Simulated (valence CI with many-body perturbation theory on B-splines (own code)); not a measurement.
# Which ion has this spectrum?

A relativistic CI+MBPT calculation for an atom or ion with 41 electrons gives these levels (eV):

```csv
J,Parity,E,g
5/2,even,0.00,1.22
5/2,even,89.30,1.32
7/2,even,96.14,1.17
3/2,even,97.31,1.11
11/2,even,97.50,1.09
9/2,even,100.71,1.13
5/2,even,103.16,1.12
7/2,even,105.50,1.05
1/2,even,106.18,1.69
3/2,even,117.28,0.81
5/2,even,184.54,1.35
7/2,even,190.29,1.21
11/2,even,191.02,1.09
9/2,even,191.97,1.14
```

The energies are calculated, and their last digits are not significant.

Which is it?
A. Fm59+
B. No61+
C. Rf63+
D. Md60+

B. No61+, ground level (4d3/2^4 4d5/2) J=5/2.

Timing: the run behind this took 3 min on one thread of Arm Neoverse V2. The host was shared with other jobs.
